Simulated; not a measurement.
C4H13AlSi⁻, that is AlEt2(SiH3) with one electron more. Charge -1, multiplicity 2. Geometry PBE-D4/def2-SVP, that of the neutral singlet; atoms count from 1.

Cartesian coordinates in Å:
```
Al -0.068 0.110 -0.111
C -0.628 1.781 0.795
C -0.675 1.752 2.331
H -1.616 2.083 0.374
H 0.066 2.581 0.441
H -0.969 2.730 2.770
H -1.399 0.999 2.708
H 0.311 1.485 2.769
C -0.155 -0.049 -2.084
C 0.544 -1.257 -2.728
H 0.222 0.906 -2.520
H -1.242 -0.048 -2.342
H 0.412 -1.288 -3.831
H 1.638 -1.253 -2.535
H 0.159 -2.219 -2.327
Si 0.716 -1.763 1.305
H 1.904 -1.353 2.149
H 1.132 -3.002 0.549
H -0.352 -2.196 2.286
```

The highest occupied level of the charge -1 doublet lies above zero (up to 1.39 eV). Energy differences disagree on whether the electron is bound (positive means bound): 0.13 eV (vertical, against the charge 0 singlet, at PBE0-D4/def2-TZVPD), but -0.16 eV at ωB97X-V/def2-TZVPD.

Problem. Estimate the Mulliken populations from the PBE0/def2-TZVPD orbitals of the program.

Solution. 
```json
{"atom": "Al1", "charge (e)": "-0.72", "spin (α − β)": "1.04"}
{"atom": "C2", "charge (e)": "-0.26", "spin (α − β)": "0.01"}
{"atom": "C3", "charge (e)": "-0.81", "spin (α − β)": "0.00"}
{"atom": "H4", "charge (e)": "0.20", "spin (α − β)": "0.00"}
{"atom": "H5", "charge (e)": "0.20", "spin (α − β)": "-0.01"}
{"atom": "H6", "charge (e)": "0.17", "spin (α − β)": "0.00"}
{"atom": "H7", "charge (e)": "0.20", "spin (α − β)": "-0.02"}
{"atom": "H8", "charge (e)": "0.19", "spin (α − β)": "0.00"}
{"atom": "C9", "charge (e)": "-0.25", "spin (α − β)": "-0.01"}
{"atom": "C10", "charge (e)": "-0.82", "spin (α − β)": "0.07"}
{"atom": "H11", "charge (e)": "0.20", "spin (α − β)": "-0.01"}
{"atom": "H12", "charge (e)": "0.21", "spin (α − β)": "-0.01"}
{"atom": "H13", "charge (e)": "0.18", "spin (α − β)": "0.00"}
{"atom": "H14", "charge (e)": "0.22", "spin (α − β)": "-0.05"}
{"atom": "H15", "charge (e)": "0.17", "spin (α − β)": "-0.01"}
{"atom": "Si16", "charge (e)": "0.20", "spin (α − β)": "-0.05"}
{"atom": "H17", "charge (e)": "-0.09", "spin (α − β)": "0.03"}
{"atom": "H18", "charge (e)": "-0.10", "spin (α − β)": "0.00"}
{"atom": "H19", "charge (e)": "-0.10", "spin (α − β)": "0.03"}
```
Mulliken values depend strongly on the basis. With diffuse functions, as here, like atoms can get unlike values, and bond orders can come out too low or too high.

Problem. Where does the spin sit?

Solution. Summed by element: Al 1.04, C 0.07, H -0.05, Si -0.05, of 1 unpaired in all. Largest on single atoms: Al1 1.04, C10 0.07, H14 -0.05.

Problem. And the Mayer bond orders between heavy atoms (over 0.3)?

Solution. Al1–C2 0.92 (1.98 Å); Al1–C9 0.89 (1.98 Å); Al1–C10 0.30 (3.02 Å); Al1–Si16 0.94 (2.48 Å); C2–C3 1.03 (1.54 Å); C9–C10 1.05 (1.54 Å).
